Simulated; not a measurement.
C2H6ClInSi, SMILES `C=[C]([SiH3])[InH][Cl]`, 11 atoms. The species carries charge 0 and has multiplicity 1. Correlated methods include outer-core shells of In, which these sets cover unevenly. In: def2 effective core potential. All runs use 4 threads of an AMD EPYC 9R45 on a shared host. Correlated methods freeze the cores.

Q: How many basis functions does each run have, and how long does it take? RKS PBE0-D4/def2-SVP energy; RKS ωB97M-V/def2-QZVPP energy; RKS ωB97M-V/def2-TZVPP energy and forces; RKS PBE0-D4/def2-QZVPP energy; RKS PBE0-D4/def2-TZVPP energy; RKS B97M-V/def2-TZVPP energy; RKS ωB97M-V/def2-SVP energy; RKS r2SCAN-D4/def2-TZVPP energy and forces; RKS PBE0-D4/def2-TZVP relaxation (14 steps); RHF-MP2/def2-QZVPP energy; direct RPA on PBE orbitals/def2-TZVPP energy; RHF-CCSD(T)/def2-TZVPP energy. (Best estimate.)

A: the program gave: Other jobs shared the machine, so times are rough.

```tsv
level	job	functions	wall time	peak host memory (GiB)
RKS PBE0-D4/def2-SVP	energy	120	0.65 s	0.59
RKS PBE0-D4/def2-TZVPP	energy	280	1.6 s	0.97
RKS r2SCAN-D4/def2-TZVPP	energy and forces	280	2.2 s	0.5
RKS ωB97M-V/def2-SVP	energy	120	2.2 s	0.59
direct RPA on PBE orbitals/def2-TZVPP	energy	280	2.7 s	0.82
RKS B97M-V/def2-TZVPP	energy	280	3.8 s	0.58
RKS PBE0-D4/def2-QZVPP	energy	516	4.5 s	2.4
RKS ωB97M-V/def2-TZVPP	energy and forces	280	5.5 s	1.3
RKS ωB97M-V/def2-QZVPP	energy	516	9 s	2.9
RHF-MP2/def2-QZVPP	energy	516	9.5 s	3.5
RKS PBE0-D4/def2-TZVP	relaxation (14 steps)	222	26 s	0.79
RHF-CCSD(T)/def2-TZVPP	energy	280	87 s	8.2
```
